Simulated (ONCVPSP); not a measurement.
**Transferability test, ONCV potential for curium (Cm)**

```json
{"Element": "Cm", "Generator": "ONCVPSP 4.0.1", "Type": "optimised norm-conserving Vanderbilt (ONCV)", "Functional": "PBE", "Relativity": "scalar-relativistic", "Frozen core": "[Xe] 4f14 5d10", "Valence charge": "18", "Reference configuration": "5f6.5 6s2 6p6 6d1.5 7s2", "Partial waves": "6s+7s: rc 2.25 bohr, ncon 4, nbas 8, qcut 4.3 1/bohr, 3 projectors, debl 2.4 Ha; 6p: rc 1.75 bohr, ncon 4, nbas 7, qcut 5.7 1/bohr, 2 projectors, debl 1.4 Ha; 6d: rc 2.70 bohr, ncon 4, nbas 9, qcut 3.4 1/bohr, 2 projectors, debl 4 Ha; 5f: rc 1.30 bohr, ncon 5, nbas 10, qcut 12.8 1/bohr, 1 projector", "Local potential": "polynomial inside 1.20 bohr (lpopt 5, dvloc0 0 Ha)", "Core correction": "Teter function, fcfact 4.5, rcfact 1.15"}
```

Energies are relative to the spin-unpolarised reference configuration 5f6.5 6s2 6p6 6d1.5 7s2; without spin polarisation the order of configurations can differ from experiment.

| valence configuration | charge | ΔE all-electron (eV) | error AE − PS (meV) |
| --- | --- | --- | --- |
| 5f7 6s2 6p6 6d1 7s2 | 0 | -2.783 | -45 |
| 5f7 6s2 6p6 6d1 7s1 | +1 | 4.359 | -37 |
| 5f7 6s2 6p6 6d1 7s0 | +2 | 17.191 | -29 |
| 5f7 6s2 6p6 6d0 7s2 7p1 | 0 | -1.433 | -70 |

Note: ghosts flagged at negative energy: s at -23.7 eV; GHOST(+) flagged for p at 26.7 eV, d at 160.3 eV. A true bound ghost makes a file unfit for plane-wave use.

The ONCVPSP run behind this took 6.3 s of wall time on one thread (processor not recorded).
